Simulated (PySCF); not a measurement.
Bonds: Au1-C2 1.933 Å, Au1-S4 2.281 Å, C2-O3 1.133 Å, S4-C5 1.826 Å. C5 carries H6, H7, H8.

PySCF calculation with B3LYP/pcSseg-1 (def2-TZVP on Au) with gauge-including orbitals and geometry from PBE0-D3(BJ)/def2-SVP; one averaged value for each set of equivalent atoms, single conformer, isolated molecule, scalar relativity only through the core potential.

δ = σ(ref) − σ, references computed at the same level: TMS for 13C (σ = 179.24 ppm), 1H (σ = 31.38 ppm); H2O for 17O (σ = 334.04 ppm); 33S (σ = 485.41 ppm) vs CS2.

| atoms | nucleus | count | δ (ppm) |
| --- | --- | --- | --- |
| C2 | 13C | 1 | 166.2 |
| H6/H7/H8 | 1H | 3 | ? |
| O3 | 17O | 1 | ? |
| C5 | 13C | 1 | 14.0 |
| S4 | 33S | 1 | -47 |

Problem. Estimate the values marked ?.

Solution. 
- H6/H7/H8: 2.20 ppm, hydrogen on a carbon bonded to S
- O3: 362.7 ppm, oxygen bonded to C

Au is described by an effective core potential, so it has no shielding of its own here; spin–orbit effects on the atoms bonded to it, which can be large, are absent, and the values of these neighbours are rough. Shifts are as computed, not scaled to solution data. Of 1211 compounds with measured shifts, 218 miss one by over three times the rms of a fit or turn the order of signals round; such compounds aren't used in these exercises. Unscaled 17O shifts of doubly bonded oxygen tend to come out too high, by tens of ppm or more. Experimental scales use liquid or dissolved standards, which lie at an offset from isolated H2O (liquid H2O: subtract about 36 ppm).

Timing: the B3LYP/pcSseg-1 Au:def2-TZVP NMR shielding run behind this (8 atoms in its input) took 7.6 s of wall time on one thread (processor not recorded).
